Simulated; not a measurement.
Program: an electronic-structure code. Geometries: PBE0-D4/def2-TZVP. ΔE: electronic, gas phase. CCSD(T)/CBS adds triple-zeta CCSD(T) − MP2 to the extrapolated MP2 energy (def2 sets, frozen cores). DFT in def2-TZVPP. B3LYP here is the variant with VWN-RPA as its local correlation; programs differ in this. HSE06 is defined as in plane-wave codes. For Ge outer-core shells are correlated without core-valence functions, which leaves a few kJ/mol of doubt a bond. Scalar relativity is left out up to krypton. Each species was taken in one conformer, which may not be the lowest.

Reaction (cleavage of the Ge–B bond): `C[B](Cl)[GeH3]` + `CN[SiH2]F` → `C[N]([GeH3])[SiH2]F` + `CBCl`

```tsv
level	ΔE (kcal/mol)	difference from CCSD(T)/CBS
revPBE-D4	-1.6	2.2
BLYP-D4	-3.0	0.8
r2SCAN-D4	-2.5	1.3
B3LYP-D4	-3.5	0.3
HSE06-D4	-1.7	2.1
ωB97M-V	-3.8	0.0
PBE-QIDH	-3.7	0.1
r2SCAN	-2.3	1.5
PBE0	-1.1	2.7
r2SCANh	-2.4	1.4
BHLYP	-4.0	-0.2
HF/def2-SVP	-6.4	-2.6
MP2/def2-SVP	-6.8	-3.0
CCSD/def2-SVP	-5.7	-1.9
CCSD(T)/def2-TZVPP	-4.8	-1.0
HF/CBS(def2)	-6.5	-2.7
CCSD(T)/CBS	-3.8	0
```

Largest T1 diagnostic among the species: 0.012.

From BLYP to BHLYP (50 % exact exchange), in def2-TZVPP and without D4, ΔE moves by −2.3 kcal/mol. At CCSD(T), def2-SVP lies −1.9 kcal/mol from the extrapolated value and def2-TZVPP −1.0 kcal/mol.

CCSD(T)/CBS has its own doubt, a few kJ/mol and more with outer-core shells, so smaller differences from it don't rank the levels.

Wall times of runs on species here (7 to 13 atoms): HSE06-D4/def2-TZVPP single point, 2 s on 2 threads; PBE0-D4/def2-TZVP vibrational analysis (4 runs), 52 s to 3.2 min each on 2 to 4 threads, plus one NVIDIA H100 GPU for one of the runs. They ran on AMD EPYC 7R13 or Arm Neoverse V1 (where recorded). Some hosts and some GPUs were shared with other jobs. The program was a development build.
